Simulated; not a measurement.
Calculated with an electronic-structure code (gas phase, PBE0-D4/def2-TZVP geometries, no zero-point term in ΔE). CCSD(T)/CBS is the MP2 limit (def2-TZVPP, def2-QZVPP) plus CCSD(T) − MP2 in def2-TZVPP, frozen cores. This one scheme is used for every species, atoms too. DFT in def2-TZVPP. B3LYP here is the variant with VWN-RPA as its local correlation; programs differ in this. No spin–orbit coupling; open shells (•) take unrestricted orbitals. Spin–orbit coupling would lower the free atoms: a little for F. One conformer a species, not always the lowest.

Consider the homolysis of the Al–F bond: `C[O][Al]([CH3])[F]` → `C[O][Al][CH3]`• + F•.

```tsv
level	ΔE (kcal/mol)	difference from CCSD(T)/CBS
r2SCAN-D4	158.5	-5.9
B97M-V	160.9	-3.5
PBE0-D4	155.7	-8.7
B3LYP-D4	158.4	-6.0
r2SCANh-D4	156.9	-7.5
BHLYP-D4	153.2	-11.2
B2PLYP	160.6	-3.8
PBE0	155.6	-8.8
r2SCAN0	154.4	-10.0
CAM-B3LYP	161.6	-2.8
CCSD(T)/def2-SVP	153.7	-10.7
MP2/def2-TZVPP	166.8	2.4
CCSD(T)/def2-TZVPP	159.5	-4.9
HF/def2-QZVPP	123.5	-40.9
HF/CBS(def2)	123.6	-40.8
MP2/CBS(def2)	171.7	7.3
CCSD(T)/CBS	164.4	0
```

Largest T1 diagnostic among the species: 0.014.

From PBE to PBE0 (25 % exact exchange), in def2-TZVPP and without D4, ΔE moves by −4.0 kcal/mol: exact exchange takes away binding that semilocal exchange gives to molecules. At CCSD(T), def2-SVP lies −10.7 kcal/mol from the extrapolated value and def2-TZVPP −4.9 kcal/mol: correlation converges slowly with the basis, and small sets miss more of it in the bonded molecule than in its fragments. Leaving LDA and LC-ωPBE aside and taking each functional with its dispersion term where it has one, the values, not all of them listed here, spread over 10.0 kcal/mol, from BHLYP-D4 to ωB97M-V. LDA lies +19.6 kcal/mol from PBE without D4, its usual overbinding.

CCSD(T)/CBS has its own doubt, a few kJ/mol and more with outer-core shells, so smaller differences from it don't rank the levels.

Wall-clock times of runs on species here (10 to 11 atoms): LC-wPBE/def2-TZVPP single point, 1.8 s; BHLYP-D4/def2-TZVPP single point (2 runs), 2.1 to 3.9 s each; r2SCANh-D4/def2-TZVPP single point (2 runs), 3.5 to 6.5 s each; B97M-V/def2-TZVPP single point (2 runs), 6.5 to 11 s each; PBE0-D4/def2-TZVP relaxation (2 runs), 46 to 98 s each; CCSD(T)/def2-TZVPP single point (2 runs), 1.8 to 3.5 min each. They ran on 4 threads of Arm Neoverse V2 (where recorded). Some hosts were shared, so the times are rough. The program was a development build.
